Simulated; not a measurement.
Q: The mean radii <r> (bohr) of the occupied orbitals of an atom or ion are listed with their occupations. Calculated with a radial shooting solver on a logarithmic mesh with Libxc functionals: Dirac Kohn-Sham, PBE, spin-unpolarised, spherical densities, point nucleus.

| orbital | occ. | <r> |
|---|---|---|
| 1s1/2 | 2 | 0.009182 |
| 2s1/2 | 2 | 0.03775 |
| 2p1/2 | 2 | 0.02917 |
| 2p3/2 | 4 | 0.04326 |
| 3s1/2 | 2 | 0.1009 |
| 3p1/2 | 2 | 0.09337 |
| 3p3/2 | 4 | 0.1185 |
| 3d3/2 | 4 | 0.1008 |
| 3d5/2 | 6 | 0.1075 |
| 4s1/2 | 2 | 0.2169 |
| 4p1/2 | 2 | 0.2129 |
| 4p3/2 | 4 | 0.2584 |
| 4d3/2 | 4 | 0.2495 |
| 4d5/2 | 6 | 0.2612 |
| 4f5/2 | 6 | 0.2401 |
| 4f7/2 | 8 | 0.2456 |
| 5s1/2 | 2 | 0.4275 |
| 5p1/2 | 2 | 0.4347 |
| 5p3/2 | 4 | 0.5225 |
| 5d3/2 | 4 | 0.5491 |
| 5d5/2 | 6 | 0.5742 |
| 6s1/2 | 2 | 0.8593 |
| 6p1/2 | 2 | 0.9134 |
| 5f5/2 | 6 | 0.6505 |
| 5f7/2 | 8 | 0.6658 |
| 6p3/2 | 4 | 1.138 |
| 6d3/2 | 4 | 1.427 |
| 6d5/2 | 6 | 1.533 |
| 7s1/2 | 2 | 2.069 |
| 7p1/2 | 2 | 2.556 |
| 7p3/2 | 1 | 3.862 |

Name the element and its charge. Open shells, if any, fill j = l - 1/2 first.

A: Z = 115, moscovium, charge 0: Mc in [Rn] 5f14 6d10 7s2 7p3. The 1s radius gives Z: for a bare nucleus <r> = (2 gamma + 1)/(2Z) with gamma = sqrt(1 - (Z/c)^2), 0.009077 bohr for Z = 115, and screening makes it slightly larger (0.009182 here). The occupations add up to 115, and the charge is Z minus that.

Timing: the run behind this took 0.27 s of wall time on one thread (processor not recorded).
